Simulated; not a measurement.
Reactions of C2H6B2FN, SMILES `BN=CBCF`.

Calculated with an electronic-structure code (gas phase, PBE0-D4/def2-TZVP geometries, no zero-point term in ΔE). CBS: MP2 limit from def2 TZ/QZ plus the TZ coupled-cluster correction, frozen cores. This one scheme is used for every species. Elements past krypton have def2 core potentials. For I, Se outer-core shells are correlated without core-valence functions, which leaves a few kJ/mol of doubt a bond. Scalar relativity is left out up to krypton. Each species was taken in one conformer, which may not be the lowest.

Q: Order these by ΔE at CCSD(T)/CBS, lowest first. (Best estimate.)
A. `BN=CBCF` + `C[SeH]` → `C[Se]BCF` + `BN=C`
B. `BN=CBCF` + HI → `FCBI` + `BN=C`
C. `BN=CBCF` → `BC=NB` + `[CH]F`
D. `BN=CBCF` + `CC(O)F` → `CC(F)OCF` + `BC=NB`
E. `BN=CBCF` + `OBF` → `FBOCF` + `BC=NB`
F. `BN=CBCF` + H–F → `FBCF` + `BN=C`
G. `BN=CBCF` + H₂ → `BC=NB` + `CF`
H. `BN=CBCF` + NH₃ → `NBCF` + `BN=C`

A: H (-137.2 kJ/mol), F (-126.0 kJ/mol), A (-80.7 kJ/mol), B (-65.7 kJ/mol), G (-12.3 kJ/mol), D (+46.6 kJ/mol), E (+65.7 kJ/mol), C (+406.4 kJ/mol).

Largest T1 diagnostic: 0.018, for `[CH]F`.

Wall-clock times of runs on species here (2 to 12 atoms): PBE0-D4/def2-TZVP relaxation (18 runs), 0.15 to 64 s each; PBE0-D4/def2-TZVP vibrational analysis (16 runs), 0.15 s to 3.9 min each. They ran on 2 to 4 threads of various AMD EPYC, Arm Neoverse and Intel Xeon processors (where recorded). Some hosts were shared, and the program was a development build.
